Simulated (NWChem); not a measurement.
```csv
,SMILES,formula,geometry optimised at
A,[SeH]Br,HSeBr,PBE0/def2-SVP
B,C[S][Be][F],CH3BeFS,PBE0/def2-SVP
C,[ZnH][Br],ZnHBr,PBE0/def2-SVP
D,[OH][Be][Cl],BeHOCl,PBE0/def2-SVP
```

Task: Rank by vertical ionisation energy (ΔSCF), lowest first, as NWChem gives it at CAM-B3LYP/def2-SVP. Flexible species stand in one conformer each, which need not be the lowest.

Result: A (9.40 eV), B (9.61 eV), C (10.81 eV), D (11.72 eV)
